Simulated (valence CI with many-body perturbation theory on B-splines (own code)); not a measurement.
Cf57+: what each term of the Hamiltonian does

Computed by valence CI with perturbative core correlation (CI+MBPT): five valence electrons over a frozen Dirac-Fock core [Kr], radial functions for each j: 7 s, 7 p, 8 d, 6 f, 4 g, 1 h, with the one-electron correlation potential Σ1, the two-electron term Σ2, the three-electron term Σ3, Breit, model QED; selected CI, second order for the rest (own B-spline code, finite nucleus).

The last digits are not significant, and no measured levels were compared; by estimate large intervals hold to a few tenths of a per cent, small ones and those within an open d or f shell to about a per cent. The list stops below the first excitations out of the core. Only levels of the ground parity were solved; by the run's estimate the other parity begins above the list, which can be wrong where configurations are misplaced.

Each rung adds one term. CI alone is the Dirac-Coulomb CI over the frozen core; QED comes last and gives the full result, which names the levels. Energies are above (4d3/2^4 4d5/2) J=5/2 on the same rung, in cm⁻¹.

Levels are named by their leading jj configuration (3d3/2^4 stands for four electrons in 3d with j = 3/2), which in mixed levels can hold well under half, so a name can repeat and another be missing. Letters in brackets count levels of one name in rising energy.

| Level | CI alone | + Σ1 | + Σ2 | + Σ3 | + Breit | Full |
| --- | --- | --- | --- | --- | --- | --- |
| (4d3/2^3 4d5/2^2) J=5/2 [a] | 580605 | 582285 | 585256 | 586210 | 576190 | 577678 |
| (4d3/2^3 4d5/2^2) J=7/2 [a] | 638142 | 639829 | 640413 | 640316 | 628861 | 630341 |
| (4d3/2^3 4d5/2^2) J=3/2 [a] | 643574 | 645256 | 647458 | 647056 | 637441 | 638917 |
| (4d3/2^3 4d5/2^2) J=11/2 | 654051 | 655756 | 654480 | 654244 | 639627 | 641107 |
| (4d3/2^3 4d5/2^2) J=9/2 | 676338 | 678045 | 676805 | 676316 | 663477 | 664961 |
| (4d3/2^3 4d5/2^2) J=5/2 [b] | 692334 | 694038 | 693785 | 693083 | 681671 | 683160 |
| (4d3/2^3 4d5/2^2) J=7/2 [b] | 712849 | 714559 | 712966 | 711480 | 699809 | 701293 |
| (4d3/2^3 4d5/2^2) J=1/2 | 712706 | 714429 | 714556 | 713492 | 703391 | 704892 |
| (4d3/2^3 4d5/2^2) J=3/2 [b] | 796560 | 798283 | 799657 | 797407 | 787967 | 789467 |
| (4d3/2^2 4d5/2^3) J=5/2 [a] | 1208810 | 1212160 | 1217690 | 1218220 | 1198290 | 1201250 |
| (4d3/2^2 4d5/2^3) J=7/2 [a] | 1257420 | 1260790 | 1263630 | 1263470 | 1241910 | 1244870 |
| (4d3/2^2 4d5/2^3) J=11/2 | 1268170 | 1271550 | 1272630 | 1272500 | 1247910 | 1250870 |
| (4d3/2^2 4d5/2^3) J=9/2 [a] | 1273520 | 1276900 | 1278620 | 1278230 | 1254980 | 1257950 |
| (4d3/2^2 4d5/2^3) J=1/2 [a] | 1288270 | 1291640 | 1294890 | 1294190 | 1274710 | 1277670 |
| (4d3/2^2 4d5/2^3) J=13/2 | 1300660 | 1304070 | 1303220 | 1302580 | 1275460 | 1278420 |
| (4d3/2^2 4d5/2^3) J=3/2 [a] | 1295060 | 1298410 | 1304820 | 1303730 | 1283980 | 1286940 |
| (4d3/2^2 4d5/2^3) J=5/2 [b] | 1303740 | 1307120 | 1309760 | 1308710 | 1287390 | 1290350 |
| (4d3/2^2 4d5/2^3) J=9/2 [b] | 1332970 | 1336350 | 1339710 | 1338390 | 1315680 | 1318650 |
| (4d3/2^2 4d5/2^3) J=7/2 [b] | 1346420 | 1349810 | 1350290 | 1348530 | 1325420 | 1328390 |

Question: How does the ionisation energy move along the ladder, and which term matters most?

Answer: CI alone 3578.3, + Σ1 3581.2, + Σ2 3585.1, + Σ3 3585.1, + Breit 3583.0, + QED 3583.1 eV. The largest step is Σ2, 4.0 eV. NIST lists 3581 ± 6 eV (theoretical).

Cost: the calculation behind this needed 3.6 min on one thread of Arm Neoverse V1. The host was shared with other jobs.
